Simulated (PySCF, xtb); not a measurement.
3-silylpropylsilane (C3H12Si2), SMILES [SiH3]CCC[SiH3].

Coordinates come from a ωB97X-D3(BJ)/def2-SVP optimisation. Other conformers were not sampled.

The numbers are results of IEF-PCM-PBE0/def2-SVP run with PySCF, not measurements.

The values are the electrostatic part of the solvation free energy, E(continuum) − E(gas) at the gas-phase geometry, in a cavity of scaled van der Waals radii (PySCF's table); cavitation and dispersion terms are not included. In vacuum the orbital gap is 9.29 eV. The dipole moment in vacuum is 0.99 D.

Computed values in water (ε = 78.36), ethanol (ε = 24.85), benzene (ε = 2.27):
| solvent | ε | ΔG(elec) (kcal/mol) | dipole (D) | gap (eV) |
|---|---|---|---|---|
| water | 78.36 | -0.9 | 1.30 | 9.25 |
| ethanol | 24.85 | -0.9 | 1.29 | 9.25 |
| benzene | 2.27 | -0.4 | 1.12 | 9.27 |

For comparison, GFN2-xTB/ALPB(water) (xtb, at the GFN2-xTB geometry, all terms of that model) gives 0.7 kcal/mol.
